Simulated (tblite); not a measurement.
Parent: `[O:1]=[CH:2][C:3]([SiH3:4])([SiH3:5])[SiH3:6]`, C2H10OSi3.

Structures optimised with GFN2-xTB, isolated species. One conformer each, not checked by frequencies here.

| coordinate of the parent | value |
| --- | --- |
| O1=C2 | 1.213 Å |
| C2–C3 | 1.454 Å |
| C3–Si4 | 1.909 Å |
| C3–Si5 | 1.922 Å |
| C3–Si6 | 1.909 Å |
| O1–C2–C3 | 122.1° |
| C2–C3–Si4 | 108.2° |
| C2–C3–Si5 | 102.1° |
| C2–C3–Si6 | 108.5° |
| Si4–C3–Si5 | 113.6° |
| Si4–C3–Si6 | 110.6° |
| Si5–C3–Si6 | 113.3° |

Q: How does the shared frame change in `[CH3:1][C:2](=[O:3])[SiH2:4][C:5]([SiH3:6])([SiH3:7])[CH:8]=[O:9]` with C1–C2–Si4–C5 146°, C2–Si4–C5–Si6 40°, Si4–C5–C8–O9 7°, C4H12O2Si3? Atoms pair as O1 = O9, C2 = C8, C3 = C5, Si4 = Si6, Si5 = Si4, Si6 = Si7 (parent first).

A: 
| parent | relative | value in the relative | change |
| --- | --- | --- | --- |
| O1=C2 | O9=C8 | 1.223 Å | +0.010 |
| C2–C3 | C8–C5 | 1.441 Å | -0.013 |
| C3–Si4 | C5–Si6 | 1.971 Å | +0.062 |
| C3–Si5 | C5–Si4 | 1.902 Å | -0.020 |
| C3–Si6 | C5–Si7 | 1.894 Å | -0.015 |
| O1–C2–C3 | O9–C8–C5 | 121.3° | -0.8 |
| C2–C3–Si4 | C8–C5–Si6 | 100.9° | -7.3 |
| C2–C3–Si5 | C8–C5–Si4 | 100.8° | -1.3 |
| C2–C3–Si6 | C8–C5–Si7 | 113.7° | +5.2 |
| Si4–C3–Si5 | Si6–C5–Si4 | 110.5° | -3.1 |
| Si4–C3–Si6 | Si6–C5–Si7 | 111.9° | +1.3 |
| Si5–C3–Si6 | Si4–C5–Si7 | 117.4° | +4.1 |

Of the parent's bonds, C3–Si4 changes most (+0.062 Å). Bonds of the relative outside the shared frame: C1–C2 1.492, C2=O3 1.220, C2–Si4 1.911 Å.

Q: How does the shared frame change in `[O:1]=[CH:2][C:3]([SiH3:4])([SiH3:5])[SiH2:6][O:7][SiH3:8]` with O1–C2–C3–Si4 128°, C2–C3–Si6–O7 52°, C3–Si6–O7–Si8 1°, C2H12O2Si4? Atoms pair as O1 = O1, C2 = C2, C3 = C3, Si4 = Si4, Si5 = Si5, Si6 = Si6 (parent first).

A: 
```
    parent    relative  value in the relative  change
     O1=C2       O1=C2                1.214 Å  +0.001
     C2–C3       C2–C3                1.452 Å  -0.002
    C3–Si4      C3–Si4                1.901 Å  -0.008
    C3–Si5      C3–Si5                1.919 Å  -0.003
    C3–Si6      C3–Si6                1.909 Å   0.000
  O1–C2–C3    O1–C2–C3                 122.0°    -0.1
 C2–C3–Si4   C2–C3–Si4                 110.4°    +2.2
 C2–C3–Si5   C2–C3–Si5                 101.9°    -0.2
 C2–C3–Si6   C2–C3–Si6                 106.5°    -2.0
Si4–C3–Si5  Si4–C3–Si5                 115.1°    +1.5
Si4–C3–Si6  Si4–C3–Si6                 109.8°    -0.8
Si5–C3–Si6  Si5–C3–Si6                 112.5°    -0.8
```

Of the parent's bonds, C3–Si4 changes most (-0.008 Å). Bonds of the relative outside the shared frame: Si6–O7 1.610, O7–Si8 1.629 Å.

Q: How does the shared frame change in `[O:1]=[CH:2][C:3]([SiH3:4])([SiH3:5])[SiH2:6][CH:7]1[CH2:8][CH2:9]1` with O1–C2–C3–Si4 121°, C2–C3–Si6–C7 68°, C3–Si6–C7–C8 161°, C5H14OSi3? Atoms pair as O1 = O1, C2 = C2, C3 = C3, Si4 = Si4, Si5 = Si6, Si6 = Si5 (parent first).

A: 
```tsv
parent	relative	value in the relative	change
O1=C2	O1=C2	1.213 Å	0.000
C2–C3	C2–C3	1.454 Å	0.000
C3–Si4	C3–Si4	1.910 Å	+0.001
C3–Si5	C3–Si6	1.922 Å	0.000
C3–Si6	C3–Si5	1.908 Å	-0.001
O1–C2–C3	O1–C2–C3	122.3°	+0.2
C2–C3–Si4	C2–C3–Si4	108.7°	+0.5
C2–C3–Si5	C2–C3–Si6	102.9°	+0.8
C2–C3–Si6	C2–C3–Si5	107.9°	-0.6
Si4–C3–Si5	Si4–C3–Si6	114.1°	+0.5
Si4–C3–Si6	Si4–C3–Si5	110.6°	0.0
Si5–C3–Si6	Si6–C3–Si5	112.1°	-1.2
```

No shared bond changes by more than 0.004 Å. Bonds of the relative outside the shared frame: Si6–C7 1.877, C7–C8 1.502, C8–C9 1.490, C7–C9 1.504 Å.

All values are computed, not measured.

Cost: 4 timed runs behind this (GFN2-xTB geometry optimisation; inputs of 16 to 23 atoms) took 1.1 to 3.7 s of wall time each, on one thread of various Arm Neoverse and Intel Xeon processors. The hosts were shared with other jobs.
